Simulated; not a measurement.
Input:

Input:
```yaml
crystal:
  periodic: [false, false, false]
  atoms:
    - {symbol: C, position_ang: [1.89428784, 0.15471199, -0.87438666]}
    - {symbol: C, position_ang: [1.17595150, 0.91917574, 0.02036565]}
    - {symbol: C, position_ang: [0.01910744, 0.55204153, 0.68973425]}
    - {symbol: C, position_ang: [-0.69551261, -0.75074187, 0.55317062]}
    - {symbol: C, position_ang: [-1.98704153, -0.62495429, -0.27073452]}
    - {symbol: H, position_ang: [2.78792719, 0.54354564, -1.34115268]}
    - {symbol: H, position_ang: [1.59751187, -0.84970255, -1.14313423]}
    - {symbol: H, position_ang: [1.55127151, 1.91821804, 0.22296279]}
    - {symbol: H, position_ang: [-0.43978595, 1.28722678, 1.34243776]}
    - {symbol: H, position_ang: [-0.95094912, -1.12604674, 1.54995801]}
    - {symbol: H, position_ang: [-0.04704815, -1.50076067, 0.09761285]}
    - {symbol: H, position_ang: [-2.66699847, 0.10308064, 0.17608268]}
    - {symbol: H, position_ang: [-1.76477763, -0.29407036, -1.28635128]}
    - {symbol: H, position_ang: [-2.50790692, -1.58288954, -0.32731182]}
basis:
  gaussian:
    orbitals: def2-TZVPD
hamiltonian:
  xc: {name: wB97X-V}
magnetization: {spin_polarized: true, initial_magnetization: 1}
output: {forces: true}
```

Which total energy does the run end on?

-195.89863 Eh (wB97X-V/def2-TZVPD). The basis has 266 functions.

It need not be the lowest isomer of its formula.
